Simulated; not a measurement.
C₆H₁₈Mo⁺, that is MoMe6 with one electron fewer, relaxed as a doublet with UKS r2SCAN-D4/def2-SVP, starting from the r2SCAN-D4/def2-SVP geometry of the neutral singlet. Force threshold 0.02 eV/Å.

In the def2 sets Mo takes a core potential; there is no spin–orbit coupling.

Start:

```xyz
25

Mo   -0.225   -0.018    0.014
C     1.297   -0.620   -1.434
H     2.345   -0.443   -1.161
H     1.055   -0.030   -2.336
H     1.157   -1.689   -1.669
C    -1.310   -1.064   -1.470
H    -1.164   -0.768   -2.518
H    -2.354   -0.836   -1.175
H    -1.154   -2.152   -1.375
C     1.205    1.633   -0.022
H     2.262    1.378   -0.170
H     1.085    2.108    0.969
H     0.892    2.356   -0.794
C    -1.437    1.714    0.018
H    -1.474    2.157   -0.992
H    -1.216    2.504    0.750
H    -2.433    1.283    0.244
C     1.465   -0.705    1.218
H     1.298   -0.409    2.267
H     2.466   -0.384    0.904
H     1.405   -1.807    1.153
C    -1.126   -0.951    1.685
H    -0.790   -1.962    1.959
H    -2.185   -0.999    1.363
H    -1.063   -0.296    2.570
```

```json
{"step": "1", "energy (eV)": "-8352.9665", "largest force component (eV/Å)": "2.508", "SCF passes": "30"}
{"step": "2", "energy (eV)": "-8353.2312", "largest force component (eV/Å)": "1.481", "SCF passes": "37"}
{"step": "3", "energy (eV)": "-8353.3740", "largest force component (eV/Å)": "0.396", "SCF passes": "31"}
{"step": "4", "energy (eV)": "-8353.3862", "largest force component (eV/Å)": "0.163", "SCF passes": "33"}
{"step": "5", "energy (eV)": "-8353.3926", "largest force component (eV/Å)": "0.082", "SCF passes": "27"}
{"step": "6", "energy (eV)": "-8353.3937", "largest force component (eV/Å)": "0.101", "SCF passes": "27"}
{"step": "7", "energy (eV)": "-8353.3958", "largest force component (eV/Å)": "0.026", "SCF passes": "28"}
{"step": "8", "energy (eV)": "-8353.3965", "largest force component (eV/Å)": "0.025", "SCF passes": "28"}
{"step": "9", "energy (eV)": "-8353.3975", "largest force component (eV/Å)": "0.026", "SCF passes": "27"}
{"step": "10", "energy (eV)": "-8353.3978", "largest force component (eV/Å)": "0.011", "SCF passes": "28"}
```

Force components are those of the run's own axes.

End:

```tsv
atom	x (Å)	y (Å)	z (Å)
Mo1	-0.138	-0.011	0.008
C2	1.248	-0.641	-1.558
H3	2.263	-0.515	-1.158
H4	1.049	0.088	-2.361
H5	1.104	-1.666	-1.919
C6	-1.274	-1.095	-1.414
H7	-1.138	-0.894	-2.484
H8	-2.285	-0.785	-1.092
H9	-1.118	-2.163	-1.188
C10	1.157	1.749	0.026
H11	2.169	1.405	-0.226
H12	1.104	2.075	1.078
H13	0.849	2.557	-0.648
C14	-1.408	1.685	-0.035
H15	-1.439	2.026	-1.084
H16	-1.217	2.523	0.646
H17	-2.360	1.187	0.228
C18	1.435	-0.807	1.299
H19	1.284	-0.636	2.372
H20	2.379	-0.357	0.969
H21	1.411	-1.885	1.067
C22	-1.103	-0.886	1.679
H23	-0.788	-1.877	2.029
H24	-2.130	-0.932	1.273
H25	-1.053	-0.144	2.494
```

By distances, no bond broke or formed. The bond that changes most is C18–H19, from 1.10 to 1.10 Å (atoms count from 1).

No frequencies were taken in this run, so the end may be a saddle point.

Hardware: 4 threads of Arm Neoverse V2 on a shared host. Wall time 74 s.
